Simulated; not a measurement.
Ds I, 110 electrons, occupied as [Rn] 5f14 6d9 7s0.5 7d0.5 (fractional occupations, a model configuration). Calculated with a radial shooting solver on a logarithmic mesh with Libxc functionals: scalar-relativistic Kohn-Sham, PBE, spin-unpolarised, spherical densities, finite nucleus; Fermi nuclear charge, rms radius 6.05 fm (estimated from 0.836 A^(1/3) + 0.57 fm).

Normalised radial functions P(r) = r R(r), r in bohr:

```
   r/bohr * 6s, o 6d (the largest magnitude, 1.23, reaches the edge; | marks zero, & curves that meet)
 0.001997                             o   *
   0.0024                             o   *
 0.002885                             o   *
 0.003468                             o   *
 0.004168                             o   *
 0.005011                             o   *
 0.006023                             o  *
 0.007239                             o *
 0.008633                             o*
  0.01038                             &
  0.01247                            *o
  0.01499                          *  o
  0.01802                         *   |o
  0.02166                        *    |o
  0.02604                       *     |o
   0.0313                        *    | o
  0.03762                          *  |  o
  0.04522                             *  o
  0.05436                             |  *o
  0.06534                             |   o  *
  0.07853                             |   o   *
   0.0944                             |  o   *
   0.1135                             |o*
   0.1364                        *  o |
   0.1639                   *     o   |
   0.1971                  *    o     |
   0.2369                        &    |
   0.2847                           o |    *
   0.3422                             |  o          *
   0.4114                             |      o       *
   0.4945                             |      * o
   0.5944                      *      |      o
   0.7145         *                   |o
   0.8588  *                    o     |
    1.032   *             o           |
    1.241          *  o               |
    1.492           o     *           |
    1.793            o          *     |
    2.155               o           * |
     2.59                  o         *|
    3.089                     o       *
    3.713                        o    *
    4.463                          o  *
    5.364                            o*
    6.448                            o*
    7.751                             &
    9.316                             &
     11.2                             &
    13.46                             &
    16.18                             &
    19.45                             &
    23.38                             &
     28.1                             &
    33.78                             &
     40.6                             &
     48.8                             &
```

6s: eigenvalue -121.15 eV, 5 radial nodes at r = 0.0106, 0.0463, 0.121, 0.262, 0.546 bohr, <r> = 0.975 bohr, 90 % of the charge inside 1.37 bohr. 6d: eigenvalue -8.743 eV, 3 radial nodes at r = 0.121, 0.310, 0.737 bohr, <r> = 1.90 bohr, 90 % of the charge inside 2.94 bohr.

The calculation behind this took 0.26 s of wall time on one thread of Arm Neoverse V2. The host was shared, so the time is rough.
